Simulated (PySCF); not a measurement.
# Structure from 2D NMR

Compound of formula C7H9N. Correlations simulated from computed shifts and the bond graph:

HSQC (one-bond C–H):
```
  δH     δC
7.61  135.9
7.51  133.2
7.48  134.1
3.68   54.6
```

COSY cross peaks (H two or three bonds apart, from the bond graph; peaks can be absent where the dihedral angle is near 90°):
```
  δH    δH
7.61  7.51
7.61  7.48
```

HMBC (two and three bonds, from the bond graph):
```
  δH                                δC
7.61        155.8, 135.9, 134.1, 133.2
7.51                      135.9, 134.1
7.48  155.8, 135.9, 134.1, 133.2, 54.6
3.68                      155.8, 134.1
```

Carbons without hydrogens: δ 155.8.

- shielding tensors at B97-2/pcSseg-2 (GIAO)
- structure optimised with PBE0-D3(BJ)/def2-TZVP
- code: PySCF 2.14
- non-relativistic Hamiltonian, a single conformation, in vacuum, averaged over atoms made equivalent by symmetry, fast rotation or ring inversion

Scale: ¹H (31.64 ppm), ¹³C (185.38 ppm) against TMS (reference shieldings calculated alike).

Exchangeable hydrogens are left out of these lists.

Question: Work out the connectivity.

Answer: `NCc1ccccc1`.

Mapped SMILES: `[NH2:1][CH2:2][c:3]1[cH:4][cH:5][cH:6][cH:7][cH:8]1`; H(Xn) means a hydrogen on atom n.

- δC 155.8 is C3, a substituted aromatic carbon.
- δC 135.9 is C5/C7, an aromatic CH (δH 7.61).
- δC 134.1 is C4/C8, an aromatic CH (δH 7.48).
- δC 133.2 is C6, an aromatic CH (δH 7.51).
- δC 54.6 is C2, an sp3 CH2 bonded to N, on an aromatic ring (δH 3.68).
- HMBC from δH 7.61 reaches the proton-free carbon C3.
- HMBC from δH 7.48 reaches the proton-free carbon C3.
- HMBC from δH 3.68 reaches the proton-free carbon C3.
- COSY links 7.61–7.51, 7.61–7.48.

The data come from this structure; uniqueness wasn't tested.

Exchangeable OH/NH protons stand at their gas-phase positions; hydrogen bonding in a real sample shifts them, mostly to higher δ. Shifts are as computed. Against solution values, carbons near 30 ppm lie about +3 ppm off and those near 130 ppm about +7 ppm. Of 1211 compounds with measured shifts, 218 miss one by over three times the rms of a fit or turn the order of signals round; such compounds aren't used in these exercises.

The B97-2/pcSseg-2 NMR shielding run behind this (17 atoms in its input) needed 81 s on 2 threads of Intel Xeon at 2.7 GHz, with a peak memory of 2.8 GiB. The host was shared with other jobs.
